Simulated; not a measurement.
Reactions of `FC([SiH3])[SiH2][SiH3]`.

Isolated molecules relaxed with PBE0-D4/def2-TZVP; ΔE leaves out vibrations. CCSD(T)/CBS is the MP2 limit (def2-TZVPP, def2-QZVPP) plus CCSD(T) − MP2 in def2-TZVPP, frozen cores. This one scheme is used for every species. Functionals use def2-TZVPP. For Br, Ga outer-core shells are correlated without core-valence functions, which leaves a few kJ/mol of doubt a bond. Scalar relativity is left out up to krypton. One conformer a species, not always the lowest.

```
                                                                                       reaction  CCSD(T)/CBS(def2) (kcal/mol)
                                          `FC([SiH3])[SiH2][SiH3]` → `FC([SiH3])([SiH3])[SiH3]`                             ?
                                 `FC([SiH3])[SiH2][SiH3]` + HBr → `[SiH3][SiH2]Br` + `FC[SiH3]`                             ?
 `FC([SiH3])[SiH2][SiH3]` + `[OH][Ga]([Cl])[Cl]` → `[SiH3][O][Ga]([Cl])[Cl]` + `FC[SiH2][SiH3]`                         -26.3
 `FC([SiH3])[SiH2][SiH3]` + `[OH][Al]([OH])[Br]` → `[OH][Al]([Br])[O][SiH3]` + `FC[SiH2][SiH3]`                             ?
                                             `FC([SiH3])[SiH2][SiH3]` → `C[SiH2][SiH](F)[SiH3]`                         -59.4
                                      `FC([SiH3])[SiH2][SiH3]` → `[CH]F` + `[SiH3][SiH2][SiH3]`                          84.9
                                              `FC([SiH3])[SiH2][SiH3]` → `C[SiH2][SiH2][SiH2]F`                         -62.0
                                `FC([SiH3])[SiH2][SiH3]` + H₂S → `FC([SiH3])S` + `[SiH3][SiH3]`                           5.5
                      `FC([SiH3])[SiH2][SiH3]` + `OB(O)Br` → `OB(Br)O[SiH3]` + `FC[SiH2][SiH3]`                         -24.8
`FC([SiH3])[SiH2][SiH3]` + `C=C(C)C(F)Cl` → `C=C(C)[SiH2][SiH3]` + `F[C@@H]([SiH3])[C@@H](F)Cl`                           0.0
```

Problem. Fill in the missing values. (Best estimate.)

Solution. The program gave: `FC([SiH3])[SiH2][SiH3]` → `FC([SiH3])([SiH3])[SiH3]`: +1.1 kcal/mol; `FC([SiH3])[SiH2][SiH3]` + HBr → `[SiH3][SiH2]Br` + `FC[SiH3]`: -25.1 kcal/mol; `FC([SiH3])[SiH2][SiH3]` + `[OH][Al]([OH])[Br]` → `[OH][Al]([Br])[O][SiH3]` + `FC[SiH2][SiH3]`: -28.6 kcal/mol.

Largest T1 diagnostic: 0.018, for `[CH]F`.

Wall-clock times of runs on species here (2 to 15 atoms): PBE0-D4/def2-TZVPP single point (22 runs), 0.25 to 6 s each on 2 to 4 threads, plus one NVIDIA H100 GPU for 4 of the runs; MP2/def2-QZVPP single point (19 runs), 3.6 to 43 s each on 2 to 4 threads, plus one NVIDIA H100 GPU for 5 of the runs; CCSD(T)/def2-TZVPP single point (22 runs), 0.3 s to 18 min each on 2 to 4 threads, plus one NVIDIA H100 GPU for 5 of the runs; PBE0-D4/def2-TZVP vibrational analysis (15 runs), 2.9 s to 4.9 min each on 2 to 4 threads, plus one NVIDIA H100 GPU for one of the runs. They ran on various AMD EPYC, Arm Neoverse and Intel Xeon processors (where recorded). Some hosts and some GPUs were shared, and the program was a development build.
